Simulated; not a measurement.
Correlation energies from several functionals, in hartree. Species: Rb4+ [Ar] 3d10 4s2 4p3; Zn+ [Ar] 3d10 4s1; Cm+ [Rn] 5f7 7s2; Es39+ [Kr] 4d10 4f14; Se+ [Ar] 3d10 4s2 4p3. Method: non-relativistic Kohn-Sham, LDA (Slater exchange, Perdew-Wang correlation), spin-polarised, spherical densities, point nucleus; computed with a radial shooting solver on a logarithmic mesh with Libxc functionals. Every spin shell is full or empty, so the densities are truly spherical. Functionals are evaluated on that one density, not self-consistently.

functional     Rb4+      Zn+      Cm+    Es39+      Se+
PW92        -3.1304  -2.6069  -10.091  -7.5330  -2.9850
VWN5        -3.1453  -2.6195  -10.131  -7.5588  -2.9994
Chachiyo    -3.0850  -2.5669  -9.9795  -7.4837  -2.9396
PBE         -1.6456  -1.3749  -6.0107  -4.1328  -1.5849
PBEsol      -1.8854  -1.5758  -6.7097  -4.6353  -1.8156
LYP         -1.6391  -1.3973  -5.1901  -3.5086  -1.5829
PW91        -1.7953  -1.4938  -6.4394  -4.5169  -1.7227
AM05        -2.8967  -2.4018  -9.5431  -7.1246  -2.7575
OP (B88)    -1.5785  -1.3489  -5.0963  -3.5240  -1.5221
TPSS        -1.6488  -1.3770  -6.0087  -4.1341  -1.5879
revTPSS     -1.6711  -1.3984  -6.0561  -4.1532  -1.6122
r2SCAN      -1.6652  -1.3998  -6.0962  -4.1160  -1.6063
Tao-Mo      -1.5750  -1.3111  -5.8953  -4.0524  -1.5132

Run times: 5 timed runs behind this took 0.24 to 0.48 s of wall time each (median 0.26 s), on one thread (processor not recorded).
